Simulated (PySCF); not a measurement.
A structure optimised at B3LYP-D3(BJ)/def2-SVP, used in a PySCF frequency run:

```
C
F 1 1.3227
C 1 1.3380 2 138.46
F 3 1.3024 1 140.77 2 0.00
O 3 1.3722 4 120.50 1 180.00
C 5 1.4775 3 87.14 4 180.00
H 6 1.0999 5 110.02 3 -118.28
H 6 1.0999 7 111.68 5 122.47
```
Charge 0, spin multiplicity 1.

Q: Write its SMILES, formula and point group.

A: FC1=C(F)OC1, C₃H₂F₂O, Cs

Q: What are its rotational constants (standard atomic weights)?

A: 5.4848, 3.6961, 2.2408 GHz
